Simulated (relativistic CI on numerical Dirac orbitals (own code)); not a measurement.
**Line list: Electric-dipole lines, Cm48+**

Calculated at this level of theory: Dirac-Coulomb-Breit CI, KLI orbitals optimised for each configuration, model QED (radiative potential, 1s self-energy scaled to tabulated hydrogen-like ionisation energies), unscaled Slater integrals (own radial code, finite nucleus).

Configurations in the expansion (outside the closed core [Ar] 3d10): 4s2 4p6 4d10 4f2, 4s2 4p6 4d9 4f3, 4s2 4p5 4d10 4f3, 4s2 4p6 4d10 4f 5s, 4s2 4p6 4d10 4f 5p, 4s 4p6 4d10 4f3, 4s2 4p6 4d10 5s2, 4s2 4p6 4d9 4f2 5s, 4s2 4p6 4d10 4f 5d, 4s2 4p6 4d10 5s 5p, 4s2 4p6 4d10 5p2, 4s2 4p6 4d9 4f 5s2, 4s2 4p6 4d10 5s 5d, 4s2 4p6 4d10 4f 5f, 4s2 4p6 4d9 4f2 5p, 4p6 4d10 4f4. Levels of other configurations are missing.

```
λ vac (nm)                      Lower                        Upper   A (s⁻¹)  E lower (Ry)  E upper (Ry)
    3.3769  4s2 4p6 4d10 4f2 3H_4 [1]  4s2 4p6 4d9 4f3 3G°_3 [155]  3.44e+11        0.0000       26.9855
    3.4095  4s2 4p6 4d10 4f2 3H_4 [1]  4s2 4p6 4d9 4f3 3I°_5 [140]  4.66e+11        0.0000       26.7274
    3.4164  4s2 4p6 4d10 4f2 3H_4 [1]  4s2 4p6 4d9 4f3 3I°_5 [138]  8.20e+11        0.0000       26.6736
    3.4228  4s2 4p6 4d10 4f2 3F_2 [2]  4s2 4p6 4d9 4f3 3G°_3 [155]  6.01e+11        0.3621       26.9855
    3.4253  4s2 4p6 4d10 4f2 3H_5 [4]  4s2 4p6 4d9 4f3 3G°_4 [200]  3.26e+11        1.3572       27.9609
    3.4355  4s2 4p6 4d10 4f2 3H_5 [4]  4s2 4p6 4d9 4f3 3H°_6 [197]  2.12e+11        1.3572       27.8824
    3.4432  4s2 4p6 4d10 4f2 3H_5 [4]  4s2 4p6 4d9 4f3 3H°_5 [192]  2.01e+11        1.3572       27.8228
    3.4492  4s2 4p6 4d10 4f2 3F_2 [2]  4s2 4p6 4d9 4f3 3F°_2 [143]  6.12e+11        0.3621       26.7821
    3.4503  4s2 4p6 4d10 4f2 3H_5 [4]  4s2 4p6 4d9 4f3 3H°_5 [189]  1.29e+11        1.3572       27.7684
    3.4531  4s2 4p6 4d10 4f2 3F_3 [6]  4s2 4p6 4d9 4f3 3G°_4 [200]  3.67e+11        1.5712       27.9609
    3.4599  4s2 4p6 4d10 4f2 3F_3 [6]  4s2 4p6 4d9 4f3 3D°_3 [198]  4.69e+11        1.5712       27.9092
    3.4659  4s2 4p6 4d10 4f2 3H_5 [4]  4s2 4p6 4d9 4f3 3H°_6 [184]  9.70e+10        1.3572       27.6498
    3.4679  4s2 4p6 4d10 4f2 1G_4 [5]  4s2 4p6 4d9 4f3 3H°_5 [192]  3.30e+11        1.5456       27.8228
    3.4751  4s2 4p6 4d10 4f2 1G_4 [5]  4s2 4p6 4d9 4f3 3H°_5 [189]  1.54e+11        1.5456       27.7684
    3.4787  4s2 4p6 4d10 4f2 1G_4 [5]  4s2 4p6 4d9 4f3 3F°_4 [187]  3.60e+11        1.5456       27.7408
    3.4855  4s2 4p6 4d10 4f2 3H_5 [4]  4s2 4p6 4d9 4f3 1G°_4 [175]  1.63e+11        1.3572       27.5016
    3.4889  4s2 4p6 4d10 4f2 1G_4 [5]  4s2 4p6 4d9 4f3 3D°_3 [185]  2.97e+11        1.5456       27.6648
    3.4919  4s2 4p6 4d10 4f2 3H_4 [1]  4s2 4p6 4d9 4f3 3G°_3 [108]  2.34e+11        0.0000       26.0967
    3.5024  4s2 4p6 4d10 4f2 3H_4 [1]  4s2 4p6 4d9 4f3 5I°_4 [105]  5.05e+11        0.0000       26.0185
    3.5067  4s2 4p6 4d10 4f2 3H_5 [4]  4s2 4p6 4d9 4f3 3H°_6 [169]  2.99e+11        1.3572       27.3435
    3.5080  4s2 4p6 4d10 4f2 3H_5 [4]  4s2 4p6 4d9 4f3 3F°_4 [168]  1.04e+11        1.3572       27.3341
    3.5081  4s2 4p6 4d10 4f2 3F_3 [6]  4s2 4p6 4d9 4f3 5F°_2 [179]  4.44e+11        1.5712       27.5470
    3.5122  4s2 4p6 4d10 4f2 3H_4 [1]  4s2 4p6 4d9 4f3 3H°_4 [101]  1.05e+11        0.0000       25.9458
    3.5170  4s2 4p6 4d10 4f2 3H_5 [4]  4s2 4p6 4d9 4f3 3G°_5 [167]  1.64e+11        1.3572       27.2678
    3.5192  4s2 4p6 4d10 4f2 1I_6 [7]  4s2 4p6 4d9 4f3 3H°_6 [197]  5.07e+11        1.9882       27.8824
    3.5256  4s2 4p6 4d10 4f2 3F_2 [2]  4s2 4p6 4d9 4f3 3P°_1 [117]  4.00e+11        0.3621       26.2092
    3.5410  4s2 4p6 4d10 4f2 3F_2 [2]  4s2 4p6 4d9 4f3 3G°_3 [108]  1.22e+11        0.3621       26.0967
    3.5684  4s2 4p6 4d10 4f2 3H_5 [4]  4s2 4p6 4d9 4f3 3H°_6 [151]  1.19e+11        1.3572       26.8946
    3.5900  4s2 4p6 4d10 4f2 1G_4 [5]  4s2 4p6 4d9 4f3 3G°_5 [153]  8.26e+10        1.5456       26.9290
    3.6669  4s2 4p6 4d10 4f2 1I_6 [7]  4s2 4p6 4d9 4f3 3I°_7 [146]  8.10e+10        1.9882       26.8393
```

Terms are leading LS components. Brackets give the number of a level in order of energy, since labels repeat. The list gives strong lines, with weight on those to low levels, without lines whose two gauges differ by over a factor of 2.5, among the lowest 200 of 1766 levels, so that lines to higher ones, which can be the strongest, are missing. Levels whose partners in the same complex of configurations lie outside the list can be far off, and so can their lines. Rates are taken at the computed energies, electric ones in the length gauge.

At this charge energies of transitions that change n are usually good to better than 1 %, and those within a shell (Δn = 0) to a few per cent.

LS names give the leading component of a level, which can be under half, so a name can repeat, a term be missing and a line seem to break the LS rules.

The calculation behind this took 1.6 s of wall time on one thread (processor not recorded).
